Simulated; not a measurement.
Reactions of `C[O][GeH]([OH])[O]C`.

Calculated with an electronic-structure code (gas phase, PBE0-D4/def2-TZVP geometries, no zero-point term in ΔE). CCSD(T)/CBS adds triple-zeta CCSD(T) − MP2 to the extrapolated MP2 energy (def2 sets, frozen cores). This one scheme is used for every species. DFT in def2-TZVPP. For Br, Ge outer-core shells are correlated without core-valence functions, which leaves a few kJ/mol of doubt a bond. Scalar relativity is left out up to krypton. One conformer a species, not always the lowest.

| reaction | r2SCAN-D4 (kcal/mol) | B2PLYP (kcal/mol) | ωB97X-V (kcal/mol) | PBE-D4 (kcal/mol) |
| --- | --- | --- | --- | --- |
| `C[O][GeH]([OH])[O]C` + `N[SiH](O)Br` → `CN[SiH](O)Br` + `C[O][GeH]([OH])[OH]` | -3.1 | -3.2 | -3.0 | -3.7 |
| `C[O][GeH]([OH])[O]C` + `OB(O)S` → `COB(O)S` + `C[O][GeH]([OH])[OH]` | -2.4 | -2.5 | -2.4 | -2.3 |
| `C[O][GeH]([OH])[O]C` + `N[Si](Cl)(Cl)Cl` → `CN[Si](Cl)(Cl)Cl` + `C[O][GeH]([OH])[OH]` | -4.4 | -4.5 | -4.4 | -5.0 |
| `C[O][GeH]([OH])[O]C` + `C#COC` → `CC#COC` + `C[O][GeH]([OH])[OH]` | -17.3 | -17.1 | -16.2 | -17.7 |

Problem. Give the CCSD(T)/CBS values in the same order. (Best estimate.)

Solution. The program gave: -3.7, -2.4, -5.0, -16.8 kcal/mol.

Largest T1 diagnostic: 0.012, for `C#COC`.

Wall-clock times of runs on species here: PBE0-D4/def2-TZVP vibrational analysis (5 runs), 53 s to 3.4 min each. They ran on 2 to 8 threads of various Arm Neoverse and Intel Xeon processors (where recorded). Some shared hosts; development build.
